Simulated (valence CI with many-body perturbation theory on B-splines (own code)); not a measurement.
## Db XXIV: E2, M1 decay

Computed by configuration interaction combined with many-body perturbation theory (CI+MBPT): four valence electrons over a frozen Dirac-Fock core [Xe] 4f14 5d10, a basis of 8 s, 8 p, 9 d, 9 f, 6 g, 3 h, 2 i functions for each j, with the one-electron correlation potential Σ1 (screened to all orders), the two-electron term Σ2, the three-electron term Σ3, Breit, model QED; selected single and double excitations, second order for the rest (own B-spline code, finite nucleus).

No measured spectrum was set against this ion. As an estimate, terms of the open shell hold to a few per cent of their energy, and close levels can change places; configurations with another count of f electrons can be misplaced by thousands of cm⁻¹. Core correlation moves these levels by up to 19000 cm⁻¹, and in measured spectra 5 to 20 % of such shifts remained as error; rates that hang on mixing are uncertain with them. The start configuration was taken from a lighter ion of the sequence.

Lines 1 to 36 of 36 in falling wavelength, among levels below 22.541 eV, chosen from the decays that carry over 1 % of a level's rate. Wavelengths and rates use the calculated energies, so an error of 2000 cm⁻¹ moves a line at 801.0 nm by 16 % and its rate by three times that or more. Electric multipoles are in the length gauge, E1 and E2 with the static RPA response of the core. Weak lines are less certain than strong ones. Lines between different terms over intervals too small for the method are left out, as are lines whose strength nearly cancels. The highest levels of a list are the least certain.

Levels are named by their leading jj configuration (3d3/2^4 stands for four electrons in 3d with j = 3/2), which in mixed levels can hold well under half, so a name can repeat and another be missing. Letters in brackets count levels of one name in rising energy.

| λ vac (nm) | Upper | Lower | Type | A (s⁻¹) | Branch % |
| --- | --- | --- | --- | --- | --- |
| 1112 | (5f5/2 5f7/2 6s^2) J=1 | (5f5/2 5f7/2 6s^2) J=2 | M1 | 7.73e+00 | 1.9 |
| 801.0 | (5f5/2^2 5f7/2 6s) J=8 | (5f5/2^2 5f7/2 6s) J=7 [a] | M1 | 4.75e+01 | 100.0 |
| 799.7 | (5f5/2^2 6s^2) J=2 | (5f5/2^2 6s^2) J=4 | E2 | 1.38e-03 | 100.0 |
| 572.8 | (5f5/2^2 5f7/2 6s) J=7 [a] | (5f5/2^2 5f7/2 6s) J=6 [a] | M1 | 2.25e+02 | 4.3 |
| 539.7 | (5f5/2 5f7/2 6s^2) J=2 | (5f5/2 5f7/2 6s^2) J=3 | M1 | 4.72e+01 | 5.6 |
| 498.5 | (5f5/2 5f7/2^2 6s) J=8 | (5f5/2^2 5f7/2 6s) J=7 [b] | M1 | 7.88e+01 | 8.3 |
| 442.4 | (5f5/2 5f7/2 6s^2) J=6 | (5f5/2 5f7/2 6s^2) J=5 | M1 | 1.49e+02 | 99.9 |
| 384.0 | (5f5/2 5f7/2 6s^2) J=1 | (5f5/2^2 6s^2) J=0 | M1 | 2.55e+02 | 63.2 |
| 369.4 | (5f5/2 5f7/2^2 6s) J=6 [a] | (5f5/2^2 5f7/2 6s) J=6 [b] | M1 | 1.22e+02 | 1.4 |
| 359.4 | (5f5/2^2 5f7/2 6s) J=6 [a] | (5f5/2^3 6s) J=5 | M1 | 1.00e+03 | 12.2 |
| 345.6 | (5f5/2 5f7/2^2 6s) J=8 | (5f5/2^2 5f7/2 6s) J=8 | M1 | 3.70e+02 | 39.0 |
| 345.3 | (5f7/2^2 6s^2) J=6 | (5f5/2 5f7/2 6s^2) J=6 | M1 | 1.88e+02 | 12.5 |
| 321.2 | (5f5/2 5f7/2^2 6s) J=7 [b] | (5f5/2^2 5f7/2 6s) J=7 [b] | M1 | 3.81e+02 | 5.8 |
| 297.3 | (5f5/2 5f7/2 6s^2) J=3 | (5f5/2^2 6s^2) J=2 | M1 | 7.23e+02 | 94.3 |
| 288.4 | (5f7/2^2 6s^2) J=2 | (5f5/2 5f7/2 6s^2) J=1 | M1 | 2.83e+02 | 15.1 |
| 287.7 | (5f5/2 5f7/2^2 6s) J=6 [a] | (5f5/2^2 5f7/2 6s) J=5 [b] | M1 | 1.14e+02 | 1.3 |
| 284.8 | (5f5/2^2 6s^2) J=0 | (5f5/2^2 6s^2) J=2 | E2 | 9.11e-01 | 100.0 |
| 258.8 | (5f5/2 5f7/2 6s^2) J=5 | (5f5/2^2 6s^2) J=4 | M1 | 1.26e+03 | 100.0 |
| 241.5 | (5f5/2 5f7/2^2 6s) J=8 | (5f5/2^2 5f7/2 6s) J=7 [a] | M1 | 4.91e+02 | 51.9 |
| 238.4 | (5f7/2^2 6s^2) J=4 | (5f5/2 5f7/2 6s^2) J=3 | M1 | 8.60e+02 | 49.4 |
| 237.6 | (5f7/2^2 6s^2) J=4 | (5f5/2 5f7/2 6s^2) J=4 | M1 | 7.26e+02 | 41.7 |
| 234.5 | (5f5/2^2 5f7/2 6s) J=5 [a] | (5f5/2^3 6s) J=4 | M1 | 1.18e+03 | 2.9 |
| 229.7 | (5f5/2 5f7/2^2 6s) J=7 [b] | (5f5/2^2 5f7/2 6s) J=6 [b] | M1 | 6.63e+02 | 10.0 |
| 229.0 | (5f7/2^2 6s^2) J=2 | (5f5/2 5f7/2 6s^2) J=2 | M1 | 1.05e+03 | 56.3 |
| 217.4 | (5f5/2 5f7/2 6s^2) J=4 | (5f5/2^2 6s^2) J=4 | M1 | 4.37e+02 | 99.5 |
| 216.7 | (5f5/2 5f7/2 6s^2) J=3 | (5f5/2^2 6s^2) J=4 | M1 | 4.37e+01 | 5.7 |
| 207.0 | (5f5/2^2 5f7/2 6s) J=0 | (5f5/2^3 6s) J=1 | M1 | 5.43e+02 | 2.5 |
| 205.4 | (5f5/2 5f7/2^2 6s) J=7 [a] | (5f5/2^2 5f7/2 6s) J=6 [a] | M1 | 1.51e+03 | 1.3 |
| 204.0 | (5f5/2 5f7/2^2 6s) J=6 [a] | (5f5/2^2 5f7/2 6s) J=5 [a] | M1 | 1.85e+03 | 21.2 |
| 202.2 | (5f7/2^2 6s^2) J=4 | (5f5/2 5f7/2 6s^2) J=5 | M1 | 1.14e+02 | 6.6 |
| 193.9 | (5f7/2^2 6s^2) J=6 | (5f5/2 5f7/2 6s^2) J=5 | M1 | 1.32e+03 | 87.3 |
| 191.7 | (5f5/2 5f7/2 6s^2) J=2 | (5f5/2^2 6s^2) J=2 | M1 | 7.97e+02 | 94.4 |
| 163.5 | (5f5/2 5f7/2 6s^2) J=1 | (5f5/2^2 6s^2) J=2 | M1 | 1.39e+02 | 34.5 |
| 160.8 | (5f7/2^2 6s^2) J=2 | (5f5/2 5f7/2 6s^2) J=3 | M1 | 4.94e+02 | 26.5 |
| 131.6 | (5f7/2^2 6s^2) J=0 | (5f5/2 5f7/2 6s^2) J=1 | M1 | 4.68e+03 | 95.0 |
| 123.0 | (5f5/2 5f7/2^2 6s) J=6 [a] | (5f5/2^3 6s) J=5 | M1 | 1.13e+02 | 1.3 |

Time and hardware: the calculation behind this took 7.5 min of wall time on one thread of Arm Neoverse V1. The host was shared with other jobs.
